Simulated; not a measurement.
Reactions of CH$_{6}$BNO, SMILES `CB(N)O`.

Computed with an electronic-structure code on PBE0-D4/def2-TZVP structures; ΔE is electronic, products minus reactants. CCSD(T)/CBS adds triple-zeta CCSD(T) − MP2 to the extrapolated MP2 energy (def2 sets, frozen cores). This one scheme is used for every species. Elements past krypton have def2 core potentials. For Te outer-core shells are correlated without core-valence functions, which leaves a few kJ/mol of doubt a bond. One conformer a species, not always the lowest.

Q: Order these by ΔE at CCSD(T)/CBS, lowest first. (Estimate.)
A. `CB(N)O` + `[SiH3][SiH2]CC=S` → `CB(N)[SiH2][SiH3]` + `OCC=S`
B. `CB(N)O` + `[OH][Al]1[CH2][NH]1` → `C[O][Al]1[CH2][NH]1` + `NBO`
C. `CB(N)O` + H₂Te → `NB(O)[TeH]` + CH₄

A: C (-0.40 eV), B (+1.09 eV), A (+2.15 eV).

Largest T1 diagnostic: 0.016, for `[SiH3][SiH2]CC=S`.

Wall-clock times of runs on species here: PBE0-D4/def2-TZVP vibrational analysis (7 runs), 1.5 s to 2.7 min each. They ran on 2 threads of various AMD EPYC and Arm Neoverse processors (where recorded). Some shared hosts; development build.
